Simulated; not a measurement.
Species: O II. Configuration: [He] 2s2 2p2 3p1 (not the ground configuration). All-electron calculation, non-relativistic Kohn-Sham, r2SCAN, spin-unpolarised, spherical densities, point nucleus; meta-GGA in the generalised Kohn-Sham scheme. Program: a radial shooting solver on a logarithmic mesh with Libxc functionals.

Local quantities along the radius. ELF = 1/(1 + alpha^2) is the electron localisation function; alpha = (tau - tau_W)/tau_unif compares the Pauli kinetic energy density with that of the uniform gas.

```
   r/bohr * ELF (the largest magnitude, 1, reaches the edge; | marks zero)
 0.007075 |                                                      *
 0.009067 |                                                      *
  0.01153 |                                                      *
  0.01477 |                                                      *
  0.01878 |                                                      *
  0.02406 |                                                      *
  0.03059 |                                                      *
   0.0392 |                                                      *
  0.04983 |                                                      *
  0.06386 |                                                      *
  0.08118 |                                                      *
   0.1032 |                                                      *
   0.1322 |                                                      *
   0.1681 |                                                      *
   0.2154 |                                                  *
   0.2739 |                             *
   0.3509 |     *
   0.4461 |    *
   0.5717 |                    *
   0.7268 |                                         *
   0.9314 |                                               *
    1.184 |                                              *
    1.517 |                                 *
    1.929 |   *
    2.472 |*
    3.142 |   *
    4.026 |           *
    5.119 |          *
    6.559 |    *
    8.338 |*
    10.69 *
```

On this mesh the ELF has minima near r = 0.40, 2.5 bohr, which separate the shells, and maxima near 1.1 (0.87), 4.5 (0.23).

Cost: the run behind this took 0.04 s (wall time) on one thread of Intel Xeon Platinum 8488C. The host was shared, so the time is rough.
